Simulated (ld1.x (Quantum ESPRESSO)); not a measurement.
Pseudopotential generation for K: PAW, PBE, scalar-relativistic.

```json
{
 "Element": "K",
 "Generator": "ld1.x (Quantum ESPRESSO) 7.5",
 "Type": "PAW",
 "Functional": "PBE",
 "Relativity": "scalar-relativistic",
 "Frozen core": "[Ne]",
 "Valence charge": "9",
 "Reference configuration": "3s2 3p6 3d0 4s0 4p0 (charge +1)",
 "Partial waves": "3s (bound): rcut 2.05, rcutus 2.70 bohr; 4s (bound, empty): rcut 2.05, rcutus 2.70 bohr; 3p (bound): rcut 1.95, rcutus 3.76 bohr; 4p (bound, empty): rcut 1.95, rcutus 3.76 bohr; 3d (bound, empty): rcut 3.75, rcutus 4.30 bohr; 3d channel at 0.4 Ry: rcut 3.75, rcutus 4.30 bohr",
 "Local potential": "all-electron potential smoothed inside 3.90 bohr (lloc = -1)",
 "Core correction": "Bessel-smoothed model core inside 1.30 bohr",
 "Augmentation charge": "BESSEL, radius 1.60 bohr"
}
```

Estimate the cutoffs (Ry, on a coarse ladder) from which the occupation-weighted sum of valence levels, in a spherical-Bessel basis at the reference potential, stays within 10 and 1 mRy of its value at 400 Ry.

6 Ry and 10 Ry. The cutoffs count occupied waves only; the empty 4s level needs 12 Ry at the loose tolerance.

Does the potential have ghost states?

No extra level below or beside the all-electron valence levels (s, p, d, f tested).

Is the overlap operator S = 1 + Σ q|β⟩⟨β| positive definite (Bessel basis up to 400 Ry)?

Yes: its lowest eigenvalue is 0.10 (s channel).

Test run stopped at test 1 of 7 (negative rho).

The run behind this took 1.3 s of wall time on one thread (processor not recorded).
